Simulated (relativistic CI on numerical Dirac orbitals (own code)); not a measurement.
Radial Dirac CI calculation of Ho³⁰⁺.

Command:

```sh
python run_levels.py task.json out
```

Input:

```
atom Ho  Z=67  charge=30  electrons=37
nucleus A=165  rms_radius_fm=5.2022
hamiltonian dirac-coulomb  breit=on  qed=on  c_scale=1
orbitals kli  potential=per-configuration
slater_scale 1
correlation none
mixing on
grid step=0.08 r_max=4.8
scf mixing=0.4 start=green max_iterations=52 tolerance=2e-08 node_fill=0.05
configurations
  [Kr] 4d
  [Ar] 3d10 4s2 4p5 4d2
  [Kr] 4f
end
```

Output:

```
SCF 1: [Kr] 4d
 iter      energy (Ha)   residual   last orbital (Ha)
    1    -12001.520551   6.38e+00    -66.86363
    2    -12116.230471   3.47e+00    -53.63285
    3    -12162.110126   2.02e-01    -41.05501
    4    -12162.275657   1.39e-01    -41.31777
    5    -12162.351408   1.94e-03    -40.82790
    6    -12162.351522   3.64e-04    -40.83506
    7    -12162.351514   4.91e-05    -40.83458
    8    -12162.351517   3.90e-07    -40.83443
    9    -12162.351517   6.70e-07    -40.83443
   10    -12162.351517   4.41e-09    -40.83443
SCF 2: [Ar] 3d10 4s2 4p5 4d2
 iter      energy (Ha)   residual   last orbital (Ha)
    1    -11994.302821   6.39e+00    -66.86363
    2    -12110.115372   3.47e+00    -53.58367
    3    -12156.266337   2.02e-01    -40.99206
    4    -12156.435944   1.39e-01    -41.26936
    5    -12156.510138   1.72e-03    -40.77590
    6    -12156.510244   6.75e-04    -40.78125
    7    -12156.510251   5.42e-05    -40.78199
    8    -12156.510254   1.10e-06    -40.78183
    9    -12156.510254   1.30e-06    -40.78183
   10    -12156.510254   5.71e-09    -40.78183
SCF 3: [Kr] 4f
 iter      energy (Ha)   residual   last orbital (Ha)
    1    -11993.433564   6.39e+00    -62.00288
    2    -12109.673222   3.47e+00    -47.88440
    3    -12155.919478   2.07e-01    -35.17667
    4    -12156.117228   1.34e-01    -35.31494
    5    -12156.187145   1.24e-03    -34.81213
    6    -12156.187357   7.40e-04    -34.81725
    7    -12156.187349   6.61e-05    -34.81852
    8    -12156.187354   1.06e-06    -34.81827
    9    -12156.187354   1.42e-06    -34.81827
   10    -12156.187353   4.31e-09    -34.81828
orbital energies (Ha): 3p3/2 -102.8635  3d3/2 -90.8994  3d5/2 -89.4187  4s -50.9884  4p1/2 -48.0392  4p3/2 -46.0829  4d3/2 -41.2504  4d5/2 -40.8344
configuration averages (Ha): Dirac-Coulomb, Breit, QED
  4p6 4d                      -12162.351517   12.026158    8.186331
  4p5 4d2                     -12156.510254   11.999132    8.183277
  4p6 4f                      -12156.187353   12.010316    8.186435
levels: no., configuration, term, J, E (cm-1), weight
   1 4p6 4d                 2D   3/2              0.0  1.00
   2 4p6 4d                 2D   5/2          87795.8  1.00
   3 4p5 4d2                4D*  1/2        1005336.5  0.90
   4 4p5 4d2                4D*  3/2        1009197.6  0.55
   5 4p5 4d2                4F*  5/2        1032680.4  0.39
   6 4p5 4d2                4G*  7/2        1048813.5  0.38
   7 4p5 4d2                4D*  5/2        1082262.0  0.45
   8 4p5 4d2                4P*  3/2        1092493.3  0.37
   9 4p5 4d2                4D*  7/2        1102999.8  0.51
  10 4p5 4d2                4G*  9/2        1104928.1  0.72
  11 4p5 4d2                2D*  3/2        1118271.0  0.39
  12 4p5 4d2                4P*  5/2        1121833.1  0.44
  13 4p5 4d2                4G*  11/2       1130609.2  0.59
  14 4p5 4d2                2G*  7/2        1139808.0  0.45
lowest total energy -12142.379046 Ha
end: converged
```

Against the reference input this run has: grid step 0.08. The reference run ends at -12142.382110 Ha with Breit and QED terms. The iteration limit was 52 against 150. This setting is bad on purpose; its numbers may not be properties of the ion.
